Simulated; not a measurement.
Th+, configuration [Rn] 7s2 7d1 (not the ground configuration). Method: scalar-relativistic Kohn-Sham, PBE, spin-polarised, spherical densities, point nucleus; open shells are filled with parallel spins first (spin-orbit coupling, left out, can overturn this in heavy ions); computed with a radial shooting solver on a logarithmic mesh with Libxc functionals.

Local quantities along the radius. ELF = 1/(1 + alpha^2) is the electron localisation function; alpha = (tau - tau_W)/tau_unif compares the Pauli kinetic energy density with that of the uniform gas (summed over spins); -r V(r) is the screened charge that the Kohn-Sham potential of spin up presents (atomic units). tau is taken from the large components.

r (bohr)    ELF    alpha  -r V(r)
0.001814  0.999  0.02904    88.90
0.002538  0.999  0.03798    88.44
0.003552  0.997  0.05427    87.80
0.00497   0.992  0.08711    86.94
0.006955  0.974   0.1619    85.77
0.009733  0.889   0.3528    84.23
0.01362   0.596   0.8238    82.20
0.01906   0.340    1.393    79.56
0.02667   0.468    1.066    76.23
0.03732   0.721   0.6227    72.08
0.05222   0.665   0.7099    66.96
0.07307   0.361    1.331    60.83
0.1023    0.554   0.8964    53.86
0.1431    0.684   0.6791    46.13
0.2002    0.308    1.498    37.87
0.2802    0.621   0.7809    29.74
0.3921    0.643   0.7447    22.24
0.5487    0.319    1.462    16.09
0.7678    0.647   0.7390    11.37
1.074     0.429    1.153    7.701
1.503     0.507   0.9851    5.279
2.104     0.540   0.9238    3.710
2.944     0.226    1.848    2.710
4.119     0.260    1.687    2.189
5.765     0.072    3.596    1.865
8.067     0.089    3.193    1.696
11.29     0.018    7.363    1.478
15.8      0.000    50.91    1.248

On this mesh the ELF has minima near r = 0.019, 0.073, 0.20, 0.55, 1.3, 2.9 bohr, which separate the shells, and maxima near 0.044 (0.74), 0.12 (0.69), 0.33 (0.72), 0.77 (0.65), 1.8 (0.63), 3.5 (0.30).

Time and hardware: the calculation behind this took 0.51 s on one thread of Arm Neoverse N1. The host was shared with other jobs, which can slow a run.
